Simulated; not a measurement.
**A basis-limit estimate, worked out**

An elementary step of CH3BClFO, closed shell (CH₃BClFO ([CH3][O][B]([F])[Cl]) → CH₂BClO ([Cl][B]1[CH2][O]1) + HF; bonds formed: B1–C4, F2–H5; bonds broken: B1–F2, C4–H5). “Start” is the structure reached by relaxing down from the saddle towards the reactants; PBE0-D4/def2-TZVP structures. The saddle:

```xyz
8
angstrom
B -0.0034 -0.7817 -0.0135
F 0.0317 -0.4352 -1.6723
O -1.1017 -0.3318 0.6235
C -0.1108 0.7450 0.4643
H 0.3262 0.3681 -1.0046
Cl 0.9984 -2.1788 0.2623
H -0.5473 1.6075 -0.0427
H 0.4069 1.0069 1.3829
```

Basis: def2-TZVPP and def2-QZVPP; cores frozen in the correlated methods.

Energies in eV:

| quantity | saddle | start |
| --- | --- | --- |
| Hartree–Fock, triple zeta (X = 3) | -18998.65021 | -19003.64940 |
| Hartree–Fock, quadruple zeta (X = 4) | -18999.28500 | -19004.29620 |
| MP2 correlation, X = 3 | -26.54898 | -25.47180 |
| MP2 correlation, X = 4 | -28.73361 | -27.65516 |
| CCSD(T) correlation, X = 3 | -28.26999 | -27.29900 |

Work out the barrier at the basis limit: extrapolate Hartree–Fock as E(X) = E∞ + A exp(−7.88 √X) and the MP2 correlation as E(X) = E∞ + B X^−2.97 (the exponents that Neese and Valeev fitted for def2-TZVPP and QZVPP), then add CCSD(T) − MP2 in triple zeta.

Each step is linear, so take the differences first (saddle − start): Hartree–Fock 4.99919 (X = 3) and 5.01120 (X = 4); MP2 correlation -1.07718 and -1.07845; CCSD(T) correlation -0.97099.
Two points give E∞ = E(4) + w [E(4) − E(3)], with w = 1/(exp(7.88 (2 − √3)) − 1) = 0.1377 for Hartree–Fock and w = 1/((4/3)^2.97 − 1) = 0.7407 for the correlation.
Hartree–Fock: 5.01120 + 0.1377 × 0.01201 = 5.0129 eV.
MP2 correlation: -1.07845 + 0.7407 × (-0.00127) = -1.0794 eV.
CCSD(T) − MP2: -0.97099 − (-1.07718) = 0.1062 eV.
Sum: 5.0129 + (-1.0794) + 0.1062 = 4.0397 eV, or 93.16 kcal/mol. Plain CCSD(T) in triple zeta gives 4.0282 eV, so the larger basis shifts the result by 0.0115 eV.

No T1 diagnostic of these runs exceeds 0.013.

Labels in which every atom is bracketed show which atoms are joined, not bond orders.

For scale, one of the runs: CCSD(T)/def2-TZVPP, 208 basis functions (an equivalent command: `dft run in.yaml --threads 4`). Time: 55 s of wall clock on 4 CPU threads; the host was shared. Peak host memory: 3 GiB.
